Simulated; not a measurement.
Relaxation of a periodic cell of 21 atoms, B9H2SN9 (surface hBN monolayer, adsorbate H2S), to a largest force component of 0.03 eV/Å in at most 60 steps.

The calculation used DFT PBEsol, scalar-relativistic, plane waves, PAW. Settings: cutoff 420 eV, k mesh 2x2x1, fermi-dirac smearing 0.02 eV, no spin polarisation.

```xyz
21
Lattice="7.5300 0.0000 0.0000 -3.7650 6.5212 0.0000 0.0000 0.0000 13.0000" Properties=species:S:1:pos:R:3
B 0.000 0.000 1.000
N 1.255 0.725 1.000
B -1.255 2.174 1.000
N 0.000 2.898 1.000
B -2.510 4.347 1.000
N -1.255 5.072 1.000
B 2.510 0.000 1.000
N 3.765 0.725 1.000
B 1.255 2.174 1.000
N 2.510 2.898 1.000
B 0.000 4.347 1.000
N 1.255 5.072 1.000
B 5.020 0.000 1.000
N 6.275 0.725 1.000
B 3.765 2.174 1.000
N 5.020 2.898 1.000
B 2.510 4.347 1.000
N 3.765 5.072 1.000
S 4.270 0.246 2.760
H 4.751 -0.986 2.960
H 5.462 0.819 2.960
```

**Question.** Where does it end, and by what steps?

**Answer.** It converged. The force dipped under the threshold on the way, but the program's further checks kept it going. Limits of this set-up: slab without dipole correction, no dispersion correction for a molecule that may bind weakly. After 22 steps the energy has fallen by 5.587 eV; S19 moved furthest, 2.07 Å. Parted: N8–S19, B13–S19.

| step | energy less start (eV) | largest force component (eV/Å) | accepted |
| --- | --- | --- | --- |
| 0 | 0.0000 | 7.861 | yes |
| 1 | -2.2470 | 5.302 | yes |
| 2 | -3.7857 | 2.620 | yes |
| 3 | -4.3455 | 2.110 | yes |
| 4 | -4.8336 | 1.293 | yes |
| 5 | -5.1738 | 0.883 | yes |
| 6 | -5.3781 | 0.658 | yes |
| 7 | -5.4970 | 0.418 | yes |
| 8 | -5.5486 | 0.132 | yes |
| 9 | -5.5703 | 0.199 | yes |
| 10 | -5.5760 | 0.139 | yes |
| 11 | -5.5800 | 0.040 | yes |
| 12 | -5.5811 | 0.014 | yes |
| 13 | -5.5755 | 0.437 | no |
| 14 | -5.5821 | 0.037 | yes |
| 15 | -5.5831 | 0.092 | yes |
| 16 | -5.5837 | 0.096 | yes |
| 17 | -5.5846 | 0.053 | yes |
| 18 | -5.5860 | 0.023 | yes |
| 19 | -5.5864 | 0.130 | yes |
| 20 | -5.5869 | 0.046 | yes |
| 21 | -5.5871 | 0.026 | yes |
| 22 | -5.5872 | 0.010 | yes |

```xyz
21
Lattice="7.5300 0.0000 0.0000 -3.7650 6.5212 0.0000 0.0000 0.0000 13.0000" Properties=species:S:1:pos:R:3
B -0.133 -0.001 0.793
N 1.120 0.725 0.788
B -1.390 2.176 0.792
N -0.135 2.899 0.789
B -2.644 4.348 0.791
N -1.390 5.072 0.787
B 2.375 0.000 0.786
N 3.630 0.725 0.780
B 1.120 2.174 0.789
N 2.375 2.899 0.788
B -0.135 4.348 0.788
N 1.120 5.072 0.785
B 4.882 -0.001 0.791
N 6.140 0.725 0.806
B 3.630 2.173 0.787
N 4.885 2.898 0.792
B 2.375 4.347 0.788
N 3.630 5.072 0.792
S 5.300 0.387 4.549
H 5.757 -0.887 4.595
H 5.855 0.575 3.324
```

Whether the end is a true minimum wasn't checked by a vibrational analysis.

Time of the run: 3.3 min on 1 thread of Arm Neoverse V1, on a shared host, peak memory 0.75 GiB.
